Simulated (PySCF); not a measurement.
Here is a job for PySCF.
```python
from pyscf import gto, scf, mp

mol = gto.M(
    atom='''
N     1.13272355   -1.07190807   -0.25474547
C     0.11655556   -0.23660274   -0.05111200
N    -1.24763856   -0.93480136   -0.13643960
S     0.10764279    1.34012233    0.26005663
H     1.04219021   -2.05795163   -0.44565705
H     2.06805560   -0.69319618   -0.21595456
H    -1.95790376   -0.20395163    0.03487192
H    -1.35329073   -1.67200907    0.57652211
H    -1.41626422   -1.34826633   -1.06572110
''',
    basis='sto-3g',
    charge=2,
    spin=3,
    verbose=4,
)

mf = scf.UHF(mol)
mf.kernel()

pt = mp.MP2(mf)
pt.kernel()
print('E(MP2) = %.10f' % pt.e_tot)
```

Q: What is the computed SCF-reference <S^2> (MP2/STO-3G in PySCF)?

A: 3.760

Q: What nuclear repulsion energy does MP2/STO-3G give?

A: 165.9787 Eh

Q: Estimate the total energy that MP2/STO-3G returns for this input.

A: -540.428305 Ha

Q: What is the computed MP2 correlation energy (MP2/STO-3G)?

A: -0.1588 Eh

Q: What SCF-reference HOMO energy does MP2/STO-3G give?

A: -18.38 eV

Q: Give the SCF-reference Mulliken (on the basis functions themselves) charges in atom order at the level MP2/STO-3G.

A: N1 -0.23, C2 -0.05, N3 -0.35, S4 0.88, H5 0.35, H6 0.34, H7 0.34, H8 0.36, H9 0.36

These values belong to the state on which the SCF converged, which isn't shown to be the lowest.
